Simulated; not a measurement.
Isolated molecules relaxed with PBE0-D4/def2-TZVP; ΔE leaves out vibrations. CCSD(T)/CBS adds triple-zeta CCSD(T) − MP2 to the extrapolated MP2 energy (def2 sets, frozen cores). This one scheme is used for every species. Functionals use def2-TZVPP. def2 core potentials past Kr. For I outer-core shells are correlated without core-valence functions, which leaves a few kJ/mol of doubt a bond. One conformer a species, not always the lowest.

`CB[SiH](O)I` + H₂O → `CBO` + `O[SiH2]I`  (formal hydrolysis of a B–Si bond)

(1) Is it downhill or uphill in electronic energy at CCSD(T)/CBS, and by how much? (An estimate is asked.)

(2) What do these levels give: r2SCAN-D4, r2SCAN, SCS-MP2/def2-TZVPP, CCSD/def2-TZVPP, HF/CBS(def2), MP2/CBS(def2)? (An estimate is asked.)

Largest T1 diagnostic among the species: 0.012.

## Answers

(1) The calculation gave: Downhill: ΔE = -151.3 kJ/mol.

(2) The calculation gave: r2SCAN-D4 -153.4, r2SCAN -155.5, SCS-MP2/def2-TZVPP -163.4, CCSD/def2-TZVPP -159.8, HF/CBS(def2) -183.0, MP2/CBS(def2) -153.2 kJ/mol.

From PBE to PBE0 (25 % exact exchange), in def2-TZVPP and without D4, ΔE moves by −4.5 kJ/mol. In def2-TZVPP, CCSD(T) changes the Hartree–Fock value by +26.1 kJ/mol (the triples alone add +3.5 kJ/mol) and MP2 changes it by +24.2 kJ/mol. The D4 term adds +11.6 kJ/mol with B3LYP and +6.7 kJ/mol with PBE0; it sums over pairs of atoms, weighted by their polarisabilities, and B3LYP, whose exchange is more repulsive, gets the larger term.

B3LYP here is the variant with VWN-RPA as its local correlation; programs differ in this.

Wall times of runs on species here (3 to 11 atoms): PBE0-D4/def2-TZVPP single point (4 runs), 0.2 to 14 s each on 2 to 4 threads; r2SCAN-D4/def2-TZVPP single point (4 runs), 0.45 to 20 s each on 2 to 4 threads; PBE0-D4/def2-TZVP vibrational analysis (3 runs), 0.8 s to 1.7 min each on 2 threads; CCSD(T)/def2-TZVPP single point (4 runs), 0.3 s to 4.7 min each on 2 to 4 threads. They ran on AMD EPYC or Arm Neoverse V2 (where recorded). Some hosts were shared, so the times are rough. The program was a development build.
